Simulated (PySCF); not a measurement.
# MP for M along the sixth-period p block

PBE with double-zeta basis sets in PySCF, for the lowest determinant that a PBE0 search found; no spin–orbit coupling. De refers to high-spin ground-configuration atoms. A positive dipole means M(−)P(+).

| M | basis | state (unpaired electrons) | Re (Å) | ωe (cm⁻¹) | De (eV) | μ (D) |
| --- | --- | --- | --- | --- | --- | --- |
| Tl | def2-SVP | triplet (π ↑↑) | 2.763 | 227 | 1.97 | -2.41 |
| Pb | def2-SVP | doublet (π ↑) | 2.466 | 356 | 2.85 | -2.45 |
| At | def2-SVP | triplet (π ↑↑) | 2.516 | 329 | 2.46 | -0.60 |

The shortest bond is that of PPb (2.466 Å), the longest that of TlP (2.763 Å). PPb is bound most strongly (2.85 eV) and TlP least (1.97 eV).

The state changes along the series, so neighbouring rows are not always alike in their bonding.

Spin–orbit coupling is left out, which matters for elements this heavy, above all for dissociation energies. States were picked by a PBE0 search and need not be the measured ground states.
